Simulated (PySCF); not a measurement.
This PySCF input asks for the NMR shieldings of `CCC1=CC=[O+][BH2-]O1`, C5H9BO2; the geometry comes from GFN2-xTB.

```python
import basis_set_exchange as bse
import numpy as np
from pyscf import gto, dft
from pyscf.prop import nmr

atoms = """
C    -2.267508   -0.091637   -0.770675
C    -1.415292   -0.866736    0.238558
C    -0.013902   -0.318945    0.238813
C     0.274269    0.859898    0.940572
C     1.571198    1.339425    0.888152
O     2.522341    0.812540    0.246898
B     2.304977   -0.468813   -0.580595
O     0.846203   -0.949750   -0.436827
H    -1.846021   -0.184283   -1.768630
H    -3.279874   -0.486933   -0.783040
H    -2.309532    0.962738   -0.507969
H    -1.382934   -1.919919   -0.042776
H    -1.847387   -0.770261    1.235574
H    -0.482555    1.364503    1.511790
H     1.829229    2.246710    1.439847
H     2.482155   -0.199741   -1.725927
H     3.007633   -1.316764   -0.133675
"""
names = dict.fromkeys(["C", "O", "B", "H"], "pcSseg-1")
basis = {el: gto.basis.parse(bse.get_basis(n, elements=[el], fmt="nwchem")) for el, n in names.items()}
mol = gto.M(atom=atoms, basis=basis, charge=0, verbose=0)
mf = dft.RKS(mol, xc="PBE0")
mf.grids.level = 2
mf.grids.alignment = dft.numint.BLKSIZE   # the property module wants whole blocks of grid points
mf.conv_tol = 1e-9
mf.kernel()

calc = nmr.RKS(mf)   # GIAO
C = mf.mo_coeff
Co = C[:, mf.mo_occ > 0]
resp = mf.gen_response(singlet=True, hermi=2)
def vind(x):   # induced exchange potential for any number of trial vectors
    d = np.einsum("pi,xij,qj->xpq", C, 2 * x.reshape(-1, C.shape[1], Co.shape[1]), Co, optimize=True)
    return np.einsum("xpq,pi,qj->xij", resp(d - d.transpose(0, 2, 1)), C, Co, optimize=True).ravel()
mo1, _ = nmr.rhf.solve_mo1(calc, with_cphf=vind)
sigma = calc.kernel(mo1)
for i, s in enumerate(sigma):   # ppm
    w = np.linalg.eigvalsh((s + s.T) / 2)
    print("%2d %-2s iso %8.1f  s11 %8.1f  s22 %8.1f  s33 %8.1f" % (i, mol.atom_pure_symbol(i), w.mean(), *w))
```

Q: Give the expected output.

A: 
```
 0 C  iso    171.1  s11    159.6  s22    168.1  s33    185.7
 1 C  iso    149.1  s11    134.5  s22    137.6  s33    175.2
 2 C  iso    -17.0  s11   -118.0  s22    -49.5  s33    116.5
 3 C  iso     87.5  s11    -14.5  s22    125.2  s33    151.7
 4 C  iso      2.2  s11   -103.2  s22     -3.5  s33    113.4
 5 O  iso     68.6  s11   -160.0  s22      8.9  s33    356.9
 6 B  iso     96.9  s11     86.7  s22    101.4  s33    102.6
 7 O  iso     47.8  s11   -171.4  s22     -4.0  s33    318.6
 8 H  iso     30.4  s11     26.2  s22     28.8  s33     36.0
 9 H  iso     30.4  s11     26.3  s22     27.4  s33     37.4
10 H  iso     30.6  s11     26.6  s22     29.5  s33     35.7
11 H  iso     29.6  s11     26.0  s22     28.5  s33     34.3
12 H  iso     29.6  s11     26.4  s22     28.2  s33     34.0
13 H  iso     26.6  s11     23.7  s22     26.3  s33     29.8
14 H  iso     24.1  s11     22.3  s22     23.9  s33     26.2
15 H  iso     27.5  s11     25.2  s22     28.2  s33     29.2
16 H  iso     27.5  s11     25.2  s22     28.2  s33     29.2
```

These numbers come from an equivalent density-fitted implementation of the same equations, which agrees with the script to about 0.01 ppm for H and up to a few tenths of a ppm for heavy atoms, so last digits may differ.

Size and cost of the density-fitted run: 181 basis functions, 100 s wall time on 1 thread of an Intel Xeon, shared host; peak memory 0.82 GiB.
